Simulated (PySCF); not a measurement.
Bonds: Cu1-C2 1.824 Å, Cu1-S4 2.139 Å, C2-O3 1.131 Å, S4-C5 1.829 Å. C5 carries H6, H7, H8.

PySCF 2.14 calculation with shieldings: GIAO B3LYP/pcSseg-1 (pcSseg-2 on Cu) and PBE0-D3(BJ)/def2-SVP geometry; one conformer, no solvent model, one averaged value for each set of equivalent atoms, relativity neglected.

Shifts are taken against calculated references (same method and geometry level): ¹³C, ¹H against TMS; ¹⁷O against H2O; ³³S against CS2.

```tsv
atoms	nucleus	count	δ (ppm)
S4	³³S	1	-87
C2	¹³C	1	?
O3	¹⁷O	1	?
C5	¹³C	1	12.1
H6/H7/H8	¹H	3	2.07
```

Complete the table.

## Answers


- C2: 172.1 ppm, carbon bonded to Cu, O
- O3: 382.2 ppm, oxygen bonded to C

Shifts are as computed, not scaled to solution data. Of 1211 compounds with measured shifts, 218 miss one by over three times the rms of a fit or turn the order of signals round; such compounds aren't used in these exercises. Unscaled 17O shifts of doubly bonded oxygen tend to come out too high, by tens of ppm or more. Experimental scales use liquid or dissolved standards, which lie at an offset from isolated H2O (liquid H2O: subtract about 36 ppm).

Time and hardware: the B3LYP/pcSseg-1 Cu:pcSseg-2 NMR shielding run behind this (8 atoms in its input) took 44 s of wall time on one thread of AMD EPYC, with a peak memory of 0.9 GiB. The host was shared with other jobs, which can slow a run.
